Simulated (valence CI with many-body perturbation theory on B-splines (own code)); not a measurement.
**Hs LXXVII: calculated level list**

Level of theory: configuration interaction combined with many-body perturbation theory (CI+MBPT): four valence electrons over a frozen Dirac-Fock core [Ar] 3d10, a basis of 11 s, 11 p, 9 d, 7 f, 5 g, 2 h, 1 i functions for each j, with the one-electron correlation potential Σ1, the two-electron term Σ2, the three-electron term Σ3, Breit, model QED; selected CI, second order for the rest (own B-spline code, finite nucleus).

No measured spectrum was set against this ion. As an estimate, large intervals hold to a few tenths of a per cent, small ones and those within an open d or f shell to about a per cent.

Levels 46 to 75 of 75, with energies above the lowest level, (4s^2 4p1/2^2) J=0. "Leading %" is the weight of the configuration and term that name the level; weights of strongly mixed levels are sums over their largest components and can fall short. In the jj column 3d3/2^4 stands for four electrons in 3d with j = 3/2.

| No. | Configuration | Term | J | E (Ry) | Leading % | g | Second component | Leading jj |
| --- | --- | --- | --- | --- | --- | --- | --- | --- |
| 46 | 4s 4p2 4d | 1F | 3 | 148.87 | 26 | 1.092 | 21 % 4s 4p2 4d 3G | 4s 4p1/2 4p3/2 4d3/2 (99 %) |
| 47 | 4s 4p2 4d | 3D | 1 | 148.99 | 23 | 1.166 | 15 % 4s 4p2 4d 3P | 4s 4p1/2 4p3/2 4d3/2 (99 %) |
| 48 | 4s 4p2 4d | 3D | 2 | 149.19 | 30 | 1.338 | 18 % 4s 4p2 4d 5P | 4s 4p1/2 4p3/2 4d3/2 (95 %) |
| 49 | 4s 4p2 4d | 3D | 1 | 149.27 | 37 | 1.258 | 22 % 4s 4p2 4d 5P | 4s 4p1/2 4p3/2 4d3/2 (99 %) |
| 50 | 4s 4p2 4d | 3F | 3 | 149.28 | 25 | 1.098 | 24 % 4s 4p2 4d 3G | 4s 4p1/2 4p3/2 4d3/2 (99 %) |
| 51 | 4s 4p2 4d | 3D | 1 | 150.92 | 37 | 1.002 | 26 % 4s 4p2 4d 1P | 4s 4p1/2 4p3/2 4d3/2 (98 %) |
| 52 | 4s 4p2 4d | 3F | 2 | 151.08 | 31 | 0.996 | 18 % 4s 4p2 4d 1D | 4s 4p1/2 4p3/2 4d3/2 (90 %) |
| 53 | 4s 4p2 4d | 3P | 0 | 151.25 | 68 |  | 16 % 4s 4p2 4d 1S | 4s 4p1/2 4p3/2 4d3/2 (84 %) |
| 54 | 4s2 4d2 | 3F | 2 | 156.32 | 62 | 0.793 | 24 % 4s2 4d2 1D | 4s^2 4d3/2^2 (90 %) |
| 55 | 4s 4p2 4d | 5D | 4 | 156.38 | 46 | 1.378 | 34 % 4s 4p2 4d 5F | 4s 4p1/2 4p3/2 4d5/2 (100 %) |
| 56 | 4s2 4d2 | 3P | 0 | 157.51 | 57 |  | 33 % 4s2 4d2 1S | 4s^2 4d3/2^2 (90 %) |
| 57 | 4s 4p2 4d | 3G | 5 | 157.69 | 64 | 1.257 | 35 % 4s 4p2 4d 5F | 4s 4p1/2 4p3/2 4d5/2 (99 %) |
| 58 | 4s 4p2 4d | 3P | 2 | 157.75 | 35 | 1.369 | 17 % 4s 4p2 4d 5P | 4s 4p1/2 4p3/2 4d5/2 (98 %) |
| 59 | 4s 4p2 4d | 3F | 3 | 158.42 | 40 | 1.291 | 27 % 4s 4p2 4d 5P | 4s 4p1/2 4p3/2 4d5/2 (98 %) |
| 60 | 4s 4p2 4d | 3D | 3 | 158.95 | 62 | 1.291 | 10 % 4s 4p2 4d 5D | 4s 4p1/2 4p3/2 4d5/2 (98 %) |
| 61 | 4s 4p2 4d | 3P | 1 | 159.10 | 33 | 1.158 | 29 % 4s 4p2 4d 3D | 4s 4p1/2 4p3/2 4d5/2 (98 %) |
| 62 | 4s 4p2 4d | 3F | 4 | 159.27 | 39 | 1.155 | 37 % 4s 4p2 4d 1G | 4s 4p1/2 4p3/2 4d5/2 (96 %) |
| 63 | 4s 4p2 4d | 1D | 2 | 159.41 | 33 | 1.093 | 16 % 4s 4p2 4d 3F | 4s 4p1/2 4p3/2 4d5/2 (96 %) |
| 64 | 4s 4p2 4d | 3D | 3 | 159.79 | 42 | 1.233 | 25 % 4s 4p2 4d 3F | 4s 4p1/2 4p3/2 4d5/2 (98 %) |
| 65 | 4s 4p2 4d | 3F | 4 | 160.03 | 59 | 1.176 | 24 % 4s 4p2 4d 3G | 4s 4p1/2 4p3/2 4d5/2 (95 %) |
| 66 | 4s 4p2 4d | 3D | 1 | 160.17 | 37 | 0.944 | 24 % 4s 4p2 4d 1P | 4s 4p1/2 4p3/2 4d5/2 (97 %) |
| 67 | 4s 4p2 4d | 3S | 1 | 160.94 | 29 | 1.310 | 16 % 4s 4p2 4d 3D | 4s 4p1/2 4p3/2 4d5/2 (97 %) |
| 68 | 4s 4p2 4d | 3P | 0 | 160.97 | 52 |  | 42 % 4s 4p2 4d 1S | 4s 4p1/2 4p3/2 4d5/2 (96 %) |
| 69 | 4s 4p2 4d | 3D | 2 | 161.10 | 39 | 1.160 | 26 % 4s 4p2 4d 1D | 4s 4p1/2 4p3/2 4d5/2 (95 %) |
| 70 | 4s 4p2 4d | 1F | 3 | 161.23 | 45 | 1.064 | 26 % 4s 4p2 4d 3F | 4s 4p1/2 4p3/2 4d5/2 (95 %) |
| 71 | 4s 4p2 4d | 3P | 2 | 161.44 | 43 | 1.181 | 17 % 4s 4p2 4d 3F | 4s 4p1/2 4p3/2 4d5/2 (96 %) |
| 72 | 4p3 4d | 3D° | 2 | 163.26 | 29 | 1.027 | 18 % 4p3 4d 3F° | 4p1/2^2 4p3/2 4d3/2 (92 %) |
| 73 | 4p3 4d | 3P° | 0 | 163.72 | 61 |  | 22 % 4p3 4d 5D° | 4p1/2^2 4p3/2 4d3/2 (93 %) |
| 74 | 4p3 4d | 3D° | 1 | 164.06 | 35 | 1.071 | 27 % 4p3 4d 3P° | 4p1/2^2 4p3/2 4d3/2 (96 %) |
| 75 | 4p3 4d | 3F° | 3 | 164.15 | 27 | 1.064 | 22 % 4p3 4d 3G° | 4p1/2^2 4p3/2 4d3/2 (96 %) |

Time and hardware: the calculation behind this took 6.1 min (wall time) on one thread of Arm Neoverse N1. The host was shared with other jobs, which can slow a run.
